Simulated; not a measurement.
Species: CH4BO, SMILES `C(/B)=[O+]/[H]` with one electron removed (charge 2, multiplicity 2), formula CH4BO.

Problem. How many basis functions does frozen-core CCSD(T)/cc-pVTZ // TPSSh-D3(BJ)/def2-TZVP use, how many core orbitals are frozen, and how many electrons are correlated?

Solution. 146 basis functions and 3 frozen orbitals, which leaves 15 correlated electrons. Core time is of the order of minutes.
